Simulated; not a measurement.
`C[O][GeH2][C]#N` → `COC#N` + `[GeH2]`  (germylene formation by 1,1-elimination)

Calculated with an electronic-structure code (gas phase, PBE0-D4/def2-TZVP geometries, no zero-point term in ΔE). CCSD(T)/CBS adds triple-zeta CCSD(T) − MP2 to the extrapolated MP2 energy (def2 sets, frozen cores). For Ge outer-core shells are correlated without core-valence functions, which leaves a few kJ/mol of doubt a bond. Scalar relativity is left out up to krypton. Each species was taken in one conformer, which may not be the lowest.

```
          species  CCSD(T)/def2-TZVPP energy (Eh)
`C[O][GeH2][C]#N`                     -2284.47712
          `COC#N`                      -207.62571
         `[GeH2]`                     -2076.73978
```

Task: Work out ΔE.

Result: ΔE = (-207.62571) + (-2076.73978) − (-2284.47712) = 0.11163 Eh = +293.1 kJ/mol. CCSD(T)/CBS gives +287.9 kJ/mol.

Largest T1 diagnostic among the species: 0.014.

From PBE to PBE0 (25 % exact exchange), in def2-TZVPP and without D4, ΔE moves by +15.1 kJ/mol. Leaving LDA and LC-ωPBE aside and taking each functional with its dispersion term where it has one, the values, not all of them listed here, spread over 53.2 kJ/mol, from BLYP-D4 to PBE-QIDH. LDA lies +28.3 kJ/mol from PBE without D4. In def2-TZVPP, CCSD(T) changes the Hartree–Fock value by +31.6 kJ/mol (the triples alone add +3.8 kJ/mol) and MP2 changes it by +52.4 kJ/mol.

Wall times of runs on species here (3 to 10 atoms): BLYP-D4/def2-TZVPP single point (3 runs), 0.45 to 1.8 s each; PBE0-D4/def2-TZVPP single point (3 runs), 0.55 to 2.5 s each; PBE0-D4/def2-TZVP relaxation (3 runs), 2.7 to 18 s each; PBE0-D4/def2-TZVP vibrational analysis (3 runs), 3 s to 2.3 min each. They ran on 2 to 4 threads of Intel Xeon Platinum 8581C (where recorded). Some hosts were shared, so the times are rough. The program was a development build.
